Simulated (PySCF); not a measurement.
A survey of ³³S NMR shifts

Calculated, not measured (PySCF 2.14.0 with density-fitted response routines): NMR shieldings at PBE0/pcSseg-1/GIAO, geometry from GFN2-xTB. One averaged value for each set of equivalent atoms, one conformer, non-relativistic Hamiltonian, no solvent model.

Shieldings were converted by a linear fit to measured shifts: ³³S: δ = 158.28 − 0.937σ (rms 33.3 ppm, 20 shifts vs sulfate, solution or neat liquid). Occasional misses reach two or three times the rms, and more in compound classes unlike the fitted ones.

Problem. Give the ³³S shifts of `[SiH3]CC1=C(S[SiH3])[SiH2]C1`, `C[S@@](=O)[C@H]1C[C@H](O[SiH3])S1`, `O=[S@@]1C=CCC[C@H]1O[SiH3]`, `Oc1csccc1=S`.

Solution. 
```csv
compound,environment,δ (ppm)
[SiH3]CC1=C(S[SiH3])[SiH2]C1,"sulfur bonded to C, Si",-422
[CH3:1][S@@:2](=[O:3])[C@H:4]1[CH2:5][C@H:6]([O:7][SiH3:8])[S:9]1,S2: sulfoxide sulfur,-15
[CH3:1][S@@:2](=[O:3])[C@H:4]1[CH2:5][C@H:6]([O:7][SiH3:8])[S:9]1,S9: sulfide sulfur,-238
O=[S@@]1C=CCC[C@H]1O[SiH3],sulfoxide sulfur,6
[OH:1][c:2]1[cH:3][s:4][cH:5][cH:6][c:7]1=[S:8],S8: sulfur bonded to C,119
[OH:1][c:2]1[cH:3][s:4][cH:5][cH:6][c:7]1=[S:8],S4: ring sulfur,-148
```

Problem. Order these by ³³S shift, lowest first.
A. [SiH3]OC(=S)OCC1CC1
B. Cl[SiH2]SCC1C=C1
C. CSc1cnncn1
D. [SiH3][C@@H]1C=C(Cl)SC1
E. [SiH3]CC[SiH2]S[SiH3]
F. C[Si@@H]1C=CO[C@H]1[S@@](C)=O

Solution. E (-634 ppm, sulfur bonded to 2 Si), B (-453 ppm, sulfur bonded to C, Si), C (-277 ppm, sulfide sulfur), D (-232 ppm, sulfide sulfur), A (-142 ppm, thione sulfur), F (-21 ppm, sulfoxide sulfur).

Run times: 10 timed runs behind this (PBE0/pcSseg-1 NMR shielding; inputs of 12 to 20 atoms) needed 24 s to 3 min of wall time each (median 54 s), on one thread of various Arm Neoverse and Intel Xeon processors (where recorded). Some hosts were shared with other jobs.
